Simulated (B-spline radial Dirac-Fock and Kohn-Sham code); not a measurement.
**Characteristic X-ray lines: Th¹⁰⁺**

System: the Th¹⁰⁺ ion, configuration [Xe] 4f14 5d10 6s2.

Level of theory: Dirac-Fock ΔSCF + Breit + QED; a B-spline atomic structure program. A line energy is the difference of two single-hole energies; the list is a selection of electric-dipole transitions between resolved j subshells. The model has no electron correlation.

| line | energy (eV) | wavelength (Å) |
| --- | --- | --- |
| K-O3 | 109461.6 | 0.11327 |
| K-O2 | 109414.7 | 0.11332 |
| Kβ2' (K-N3) | 108673.1 | 0.11409 |
| Kβ2'' (K-N2) | 108469.1 | 0.11430 |
| Kβ1 (K-M3) | 105591.8 | 0.11742 |
| Kβ3 (K-M2) | 104807.6 | 0.11830 |
| Kα1 (K-L3) | 93344.0 | 0.13282 |
| Kα2 (K-L2) | 89951.2 | 0.13783 |
| Lγ4 (L1-O3) | 20295.3 | 0.61090 |
| L1-O2 | 20248.3 | 0.61232 |
| L2-P1 | 19673.2 | 0.63022 |
| Lγ6 (L2-O4) | 19606.6 | 0.63236 |

Values without a named source are computed, but for edge energies of neutral atoms, which are taken from tables.
